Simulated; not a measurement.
A nudged elastic band was laid between two geometries of C$_{5}$H$_{12}$Si (18 atoms, charge 0, multiplicity 1).

The calculation used an electronic-structure code, RKS revPBE-D4/STO-3G.

| Quantity | Value |
| --- | --- |
| movable images | 9 |
| climbing image | yes |
| spring | 5.0 eV/Å² |
| optimiser | quadratic models (default) |
| start path | through a guess of the saddle point |
| force threshold | 0.05 eV/Å |
| iteration limit | 33 |
| end points | relaxed |

Initial state:

```xyz
18
Properties=species:S:1:pos:R:3
C 0.489 -2.120 -0.696
C 1.083 -1.178 0.061
C 0.992 0.343 -0.134
C 0.483 0.755 -1.551
Si -0.113 1.079 1.239
C -1.854 0.380 1.101
H -0.121 -1.870 -1.579
H 0.589 -3.193 -0.462
H 1.679 -1.494 0.942
H 2.015 0.761 0.005
H 0.522 1.857 -1.671
H -0.563 0.431 -1.714
H 1.110 0.298 -2.343
H 0.459 0.743 2.539
H -0.139 2.531 1.104
H -2.490 0.709 1.943
H -2.343 0.704 0.165
H -1.834 -0.724 1.103
```

Final state:

```xyz
18
Properties=species:S:1:pos:R:3
C 0.501 -2.145 -0.602
C 1.089 -1.171 0.120
C 0.994 0.340 -0.134
C 0.499 0.697 -1.571
Si -0.129 1.121 1.199
C -1.870 0.423 1.053
H -0.106 -1.933 -1.498
H 0.605 -3.207 -0.326
H 1.680 -1.452 1.015
H 2.014 0.767 -0.001
H 0.529 1.793 -1.730
H -0.542 0.357 -1.734
H 1.139 0.217 -2.339
H 0.421 0.822 2.516
H -0.148 2.568 1.021
H -1.851 -0.682 1.074
H -2.514 0.766 1.883
H -2.348 0.732 0.107
```

Problem. Which bonds break or form, and what moves?

Solution. No bond is made or broken. The dihedral C3–Si5–C6–H17 goes from -65 to 173°. The two ends are copies of one structure, up to a mirror image or an exchange of like atoms.

Problem. What energy profile does the band end with?

Solution. The run converged. The highest image is number 8 of 0 to 10, 0.041 eV above the ends, which have the same energy within 2 meV. The profile has 2 maxima (images 3, 8) with wells between them (image 5): this band takes more than one step, which may be the mechanism or a detour left from its start path. A vibrational analysis at the climbing image gives one clearly imaginary mode, 121i cm⁻¹: a first-order saddle point. Limits of this set-up: minimal basis.

```csv
image,path coordinate (Å),energy (eV),dihedral C3–Si5–C6–H17 (°)
0,0.00,0.000,-65
1,0.71,0.009,-47
2,1.43,0.032,-23
3,2.14,0.040,2
4,2.86,0.019,26
5,3.57,0.001,49
6,4.29,0.005,68
7,5.00,0.028,92
8,5.72,0.041,116
9,6.57,0.020,145
10,7.43,0.000,173
```

Problem. What is the geometry of the highest image?

Solution. 
```xyz
18
Properties=species:S:1:pos:R:3
C 0.458 -2.116 -0.667
C 1.061 -1.176 0.086
C 1.000 0.344 -0.128
C 0.523 0.746 -1.559
Si -0.126 1.111 1.211
C -1.855 0.360 1.099
H -0.131 -1.872 -1.565
H 0.537 -3.187 -0.414
H 1.638 -1.494 0.978
H 2.026 0.748 0.026
H 0.592 1.844 -1.695
H -0.530 0.447 -1.732
H 1.147 0.260 -2.335
H 0.459 0.854 2.523
H -0.178 2.555 1.007
H -1.923 -0.333 0.241
H -2.104 -0.216 2.008
H -2.630 1.136 0.969
```

Time of the run: 15 min on 1 thread of Arm Neoverse N1 (shared host), peak memory 0.11 GiB.
